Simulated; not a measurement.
`NB(S)Br` + `COB(N)OC` → `COB(N)Br` + `COB(N)S`  (redistribution)

Program: an electronic-structure code. Geometries: PBE0-D4/def2-TZVP. ΔE: electronic, gas phase. CBS: MP2 limit from def2 TZ/QZ plus the TZ coupled-cluster correction, frozen cores. Functionals use def2-TZVPP. B3LYP here is the variant with VWN-RPA as its local correlation; programs differ in this. For Br outer-core shells are correlated without core-valence functions, which leaves a few kJ/mol of doubt a bond. Scalar relativity is left out up to krypton. Each species was taken in one conformer, which may not be the lowest.

`NB(S)Br`:

```xyz
7

N    -0.281   -0.007   -1.181
B     0.146   -0.086    0.138
S    -0.725    0.820    1.444
Br    1.691   -1.184    0.543
H     0.184   -0.498   -1.925
H    -1.072    0.541   -1.471
H     0.058    0.413    2.452
```

`COB(N)OC`:

Cartesian coordinates in Å:
```
C 0.449 -1.961 0.299
O -0.221 -0.799 -0.114
B 0.293 0.444 0.162
N 1.502 0.646 0.863
O -0.397 1.546 -0.261
C -1.609 1.397 -0.964
H -0.136 -2.823 -0.025
H 0.548 -2.004 1.390
H 1.446 -2.034 -0.150
H 1.845 1.571 1.045
H 2.083 -0.091 1.214
H -1.467 0.842 -1.896
H -2.358 0.871 -0.365
H -1.980 2.396 -1.198
```

`COB(N)Br`:

Cartesian coordinates in Å:
```
C -1.437 -0.590 -0.710
O -0.134 -0.049 -0.696
B 0.564 0.229 0.427
N 1.849 0.765 0.346
Br -0.186 -0.102 2.202
H -1.467 -1.562 -0.213
H -2.147 0.078 -0.216
H -1.725 -0.711 -1.754
H 2.284 0.956 -0.539
H 2.399 0.985 1.155
```

`COB(N)S`:

Cartesian coordinates in Å:
```
C -1.484 -0.359 -0.689
O -0.232 -0.776 -0.211
B 0.711 0.060 0.314
N 1.916 -0.512 0.747
S 0.526 1.882 0.497
H -1.383 0.344 -1.522
H -2.013 -1.243 -1.046
H -2.083 0.106 0.101
H 2.672 0.011 1.147
H 2.079 -1.501 0.672
H -0.710 1.988 -0.009
```

| level | ΔE (kcal/mol) | difference from CCSD(T)/CBS |
| --- | --- | --- |
| PBE-D4 | -0.5 | -0.5 |
| r2SCAN-D4 | -0.3 | -0.3 |
| B3LYP-D4 | -0.4 | -0.4 |
| ωB97X-V | -0.2 | -0.2 |
| MP2/def2-TZVPP | 0.0 | 0.0 |
| SCS-MP2/def2-TZVPP | 0.1 | 0.1 |
| CCSD(T)/def2-TZVPP | 0.2 | 0.2 |
| HF/def2-QZVPP | 0.5 | 0.5 |
| HF/CBS(def2) | 0.5 | 0.5 |
| CCSD/CBS(def2) | 0.2 | 0.2 |
| CCSD(T)/CBS | 0.0 | 0 |

Largest T1 diagnostic among the species: 0.012.

CCSD(T)/CBS has its own doubt, a few kJ/mol and more with outer-core shells, so smaller differences from it don't rank the levels.

Wall times of runs on species here (7 to 14 atoms): PBE-D4/def2-TZVPP single point (4 runs), 1.9 to 4.3 s each on 2 to 8 threads; r2SCAN-D4/def2-TZVPP single point (4 runs), 3.5 to 7.5 s each on 2 to 8 threads; wB97X-V/def2-TZVPP single point (4 runs), 5.5 to 11 s each on 2 to 8 threads; MP2/def2-QZVPP single point (3 runs), 3.5 to 21 s each on 2 to 8 threads, plus one NVIDIA H100 GPU for one of the runs; PBE0-D4/def2-TZVP relaxation (4 runs), 39 to 76 s each on 2 to 8 threads, plus one NVIDIA H100 GPU for one of the runs; PBE0-D4/def2-TZVP vibrational analysis (2 runs), 2.2 to 2.3 min each on 4 to 8 threads. They ran on AMD EPYC 7R13 or Arm Neoverse V1. The hosts and some GPUs were shared, and the program was a development build.
